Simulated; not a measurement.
Results of a calculation; reference values are marked as such.
Species: Cf30+. Configuration: [Xe] 4f14. Code: a radial shooting solver on a logarithmic mesh with Libxc functionals. Model: Dirac Kohn-Sham, exchange-only PBE, spin-unpolarised, spherical densities, finite nucleus; Fermi nuclear charge, rms radius 5.84 fm (estimated from 0.836 A^(1/3) + 0.57 fm).

Unscreened Slater integrals over Kohn-Sham orbitals (cm^-1). Large and small components are both included.

integral,value
"F0(5p3/2,5p3/2)",314380
"F2(5p3/2,5p3/2)",168850
"F0(5p3/2,5p1/2)",328520
"G2(5p3/2,5p1/2)",163790
"F0(5p3/2,5s1/2)",331070
"G1(5p3/2,5s1/2)",210090
"F0(5p3/2,4f7/2)",385180
"F2(5p3/2,4f7/2)",125200
"G2(5p3/2,4f7/2)",36588
"G4(5p3/2,4f7/2)",34838
"F0(5p1/2,5p1/2)",346190
"F0(5p1/2,5s1/2)",349310
"G1(5p1/2,5s1/2)",240770
"F0(5p1/2,4f7/2)",416360
"G4(5p1/2,4f7/2)",45038
"F0(5s1/2,5s1/2)",352590
"F0(5s1/2,4f7/2)",421980
"G3(5s1/2,4f7/2)",49299
"F0(4f7/2,4f7/2)",640590
"F2(4f7/2,4f7/2)",335420
"F4(4f7/2,4f7/2)",217850
"F6(4f7/2,4f7/2)",159040

The run behind this took 0.13 s of wall time on one thread (processor not recorded).
